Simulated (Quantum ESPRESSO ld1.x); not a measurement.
He I, 2 electrons, occupied as [He] (the NIST ground configuration). All-electron calculation, scalar-relativistic Kohn-Sham, LDA (Slater exchange, VWN5 correlation), spin-unpolarised, spherical densities, point nucleus. Program: ld1.x of Quantum ESPRESSO 7.5.

Normalised radial functions P(r) = r R(r), r in bohr:

```
   r/bohr * 1s (the largest magnitude, 0.913, reaches the edge; | marks zero)
  0.03456 |        *
  0.04393 |          *
  0.05585 |             *
  0.07099 |                *
  0.09025 |                    *
   0.1147 |                         *
   0.1459 |                              *
   0.1854 |                                   *
   0.2357 |                                         *
   0.2996 |                                              *
    0.384 |                                                   *
   0.4881 |                                                      *
   0.6206 |                                                      *
   0.7889 |                                                    *
    1.003 |                                              *
    1.275 |                                      *
    1.621 |                             *
     2.06 |                   *
    2.619 |           *
     3.33 |     *
```

1s: eigenvalue -15.523 eV, 0 radial nodes, <r> = 0.959 bohr, 90 % of the charge inside 1.76 bohr.

The run behind this took 1.1 s of wall time on one thread (processor not recorded).
